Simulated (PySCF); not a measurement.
PySCF input:

```python
from pyscf import gto, scf, dft

mol = gto.M(
    atom='''
    F    -1.90484661   -1.05629693    0.00370976
    C    -1.21809705    0.00093282   -0.01148083
    F    -1.90281836    1.05921285   -0.03959781
    I     0.78448240   -0.00060076    0.00739391
    ''',
    basis='def2-tzvpd',
    ecp='def2-tzvp',
    charge=1,
    spin=0,
    verbose=4,
)

mf = dft.RKS(mol, xc='tpssh').density_fit(auxbasis='def2-universal-jkfit')
mf.grids.level = 3
mf.conv_tol = 1e-9
mf.max_cycle = 100
mf.max_memory = 1500
mf.kernel()
if not mf.converged:
    mf = mf.newton()
    mf.kernel(mf.make_rdm1())
mf.analyze()
```

Which total energy does the run end on?

-535.14326 Eh (TPSSh/def2-TZVPD).
